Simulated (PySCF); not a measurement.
Intended: C$_{4}$H$_{5}$ (SMILES C1[C@]2C[C@H]12), doublet, at a GFN2-xTB geometry, MP2/6-31G (PySCF).

Here is a job for PySCF.
```python
from pyscf import gto, scf, mp

mol = gto.Mole()
mol.atom = '''
C     0.03643608    1.13523166    0.30091216
C     0.06332066   -1.14075396    0.27440395
C     0.78434756    0.01305905   -0.32576129
C    -0.65722656   -0.00261496   -0.44203833
H    -0.05911017    1.19718400    1.38170604
H     0,07077611    2.09485536   -0.19578110
H    -0.03043843   -1.23009773    1.35343571
H     0.12017894   -2.08747192   -0.24449230
H    -1.46267287   -0.00400040   -1.13996730
'''
mol.basis = '6-31g'
mol.charge = 0
mol.spin = 1
mol.verbose = 4
mol.build()

mf = scf.UHF(mol)
mf.kernel()

pt = mp.MP2(mf)
pt.kernel()
print('E(MP2) = %.10f' % pt.e_tot)
```

Output, abridged:

```
PySCF version 2.14.0

[INPUT] verbose = 4
[INPUT] num. atoms = 9
[INPUT] num. electrons = 29
[INPUT] charge = 0
[INPUT] spin (= nelec alpha-beta = 2S) = 1
[INPUT] symmetry False subgroup None
[INPUT] Mole.unit = angstrom
[INPUT] Symbol           X                Y                Z      unit          X                Y                Z       unit  Magmom
[INPUT]  1 C      0.036436080000   1.135231660000   0.300912160000 AA    0.068854212253   2.145276925335   0.568641569951 Bohr   0.0
[INPUT]  2 C      0.063320660000  -1.140753960000   0.274403950000 AA    0.119658705427  -2.155712559913   0.518548312999 Bohr   0.0
[INPUT]  3 C      0.784347560000   0.013059050000  -0.325761290000 AA    1.482202074871   0.024678027947  -0.615599620085 Bohr   0.0
[INPUT]  4 C     -0.657226560000  -0.002614960000  -0.442038330000 AA   -1.241978200190  -0.004941558227  -0.835331380260 Bohr   0.0
[INPUT]  5 H     -0.059110170000   1.197184000000   1.381706040000 AA   -0.111702032476   2.262349880711   2.611046000257 Bohr   0.0
[INPUT]  6 H      0.000000000000 7077611.000000000000   2.094855360000 AA    0.000000000000 13374746.406209051609   3.958702900977 Bohr   0.0
[INPUT]  7 H     -0.030438430000  -1.230097730000   1.353435710000 AA   -0.057520296362  -2.324547816149   2.557622819106 Bohr   0.0
[INPUT]  8 H      0.120178940000  -2.087471920000  -0.244492300000 AA    0.227105282541  -3.944750221520  -0.462023486565 Bohr   0.0
[INPUT]  9 H     -1.462672870000  -0.004000400000  -1.139967300000 AA   -2.764051134132  -0.007559660389  -2.154225987960 Bohr   0.0

nuclear repulsion = 101.004748168837
number of shells = 30
number of NR pGTOs = 108
number of NR cGTOs = 46
basis = 6-31g
ecp = {}

******** <class 'pyscf.scf.uhf.UHF'> ********
method = UHF
initial guess = minao
damping factor = 0
level_shift factor = 0
DIIS = <class 'pyscf.scf.diis.CDIIS'>
diis_start_cycle = 1
diis_space = 8
diis_damp = 0
SCF conv_tol = 1e-09
SCF conv_tol_grad = None
SCF max_cycles = 50
direct_scf = True
direct_scf_tol = 1e-13
number electrons alpha = 15  beta = 14
Set gradient conv threshold to 3.16228e-05
init E= -155.045818585833

cycle= 1 E= -153.408335304794  delta_E= 1.64  |g|= 0.402  |ddm|= 2.06
cycle= 2 E= -153.209414412885  delta_E= 0.199  |g|= 0.586  |ddm|= 1.76
cycle= 3 E= -153.382445277241  delta_E= -0.173  |g|= 0.259  |ddm|= 0.54
cycle= 4 E= -153.413527023781  delta_E= -0.0311  |g|= 0.419  |ddm|= 1.69
cycle= 5 E= -153.423917350233  delta_E= -0.0104  |g|= 0.403  |ddm|= 0.0555
cycle= 6 E= -153.463836598212  delta_E= -0.0399  |g|= 0.339  |ddm|= 0.325
cycle= 7 E= -153.456585784324  delta_E= 0.00725  |g|= 0.352  |ddm|= 0.0902
cycle= 8 E= -153.473032008443  delta_E= -0.0164  |g|= 0.317  |ddm|= 0.321
cycle= 9 E= -153.496079332251  delta_E= -0.023  |g|= 0.265  |ddm|= 0.149
cycle= 10 E= -153.960154390947  delta_E= -0.464  |g|= 0.122  |ddm|= 1.14
cycle= 11 E= -153.964849394871  delta_E= -0.0047  |g|= 0.111  |ddm|= 0.0995
cycle= 12 E= -153.967082748494  delta_E= -0.00223  |g|= 0.118  |ddm|= 0.17
cycle= 13 E= -153.965300757377  delta_E= 0.00178  |g|= 0.127  |ddm|= 0.0288
cycle= 14 E= -153.967881592893  delta_E= -0.00258  |g|= 0.114  |ddm|= 0.0323
cycle= 15 E= -153.974443084932  delta_E= -0.00656  |g|= 0.0728  |ddm|= 0.105
cycle= 16 E= -153.97463775322  delta_E= -0.000195  |g|= 0.0735  |ddm|= 0.0385
cycle= 17 E= -153.979326697975  delta_E= -0.00469  |g|= 0.0181  |ddm|= 0.129
cycle= 18 E= -153.979725394008  delta_E= -0.000399  |g|= 0.00515  |ddm|= 0.0458
cycle= 19 E= -153.979825877221  delta_E= -0.0001  |g|= 0.00324  |ddm|= 0.0221
cycle= 20 E= -153.979882205346  delta_E= -5.63e-05  |g|= 0.00136  |ddm|= 0.0252
cycle= 21 E= -153.979890736136  delta_E= -8.53e-06  |g|= 0.000763  |ddm|= 0.00912
cycle= 22 E= -153.97989360121  delta_E= -2.87e-06  |g|= 0.000325  |ddm|= 0.00557
cycle= 23 E= -153.979894029678  delta_E= -4.28e-07  |g|= 0.000175  |ddm|= 0.00181
cycle= 24 E= -153.97989414179  delta_E= -1.12e-07  |g|= 7.91e-05  |ddm|= 0.00103
cycle= 25 E= -153.979894160165  delta_E= -1.84e-08  |g|= 3.25e-05  |ddm|= 0.000425
cycle= 26 E= -153.979894162797  delta_E= -2.63e-09  |g|= 1.8e-05  |ddm|= 0.000133
cycle= 27 E= -153.979894163594  delta_E= -7.97e-10  |g|= 9.15e-06  |ddm|= 7.75e-05
Extra cycle  E= -153.97989416374  delta_E= -1.46e-10  |g|= 6.44e-06  |ddm|= 1.95e-05
converged SCF energy = -153.97989416374  <S^2> = 1.7693452  2S+1 = 2.8420733

******** <class 'pyscf.mp.ump2.UMP2'> ********
nocc = (np.int64(15), np.int64(14)), nmo = (46, 46)
E(UMP2) = -154.300042453619  E_corr = -0.320148289878321
E(SCS-UMP2) = -154.298193163066  E_corr = -0.318298999326181
E_corr(same-spin) = -0.0760141713782354
E_corr(oppo-spin) = -0.244134118500085
E(MP2) = -154.3000424536
```

Q: Diagnose this run.

A: A coordinate of atom 6 has a decimal comma. The run ends without an error, but with the wrong result: -154.30004 Eh against -154.47454 Eh for the correct input (109.5 kcal/mol). Signs: nuclear repulsion 101.00 Eh in place of 108.53 Eh; <S^2> 1.77 in place of 0.76; MP2 correlation energy -0.3201 Eh in place of -0.3423 Eh. Mend: use a decimal point.
```diff
 mol.atom = '''
-C     0.03643608    1.13523166    0.30091216
-C     0.06332066   -1.14075396    0.27440395
-C     0.78434756    0.01305905   -0.32576129
-C    -0.65722656   -0.00261496   -0.44203833
-H    -0.05911017    1.19718400    1.38170604
-H     0,07077611    2.09485536   -0.19578110
-H    -0.03043843   -1.23009773    1.35343571
-H     0.12017894   -2.08747192   -0.24449230
-H    -1.46267287   -0.00400040   -1.13996730
+    C     0.036436    1.135232    0.300912
+    C     0.063321   -1.140754    0.274404
+    C     0.784348    0.013059   -0.325761
+    C    -0.657227   -0.002615   -0.442038
+    H    -0.059110    1.197184    1.381706
+    H     0.070776    2.094855   -0.195781
+    H    -0.030438   -1.230098    1.353436
+    H     0.120179   -2.087472   -0.244492
+    H    -1.462673   -0.004000   -1.139967
 '''
```
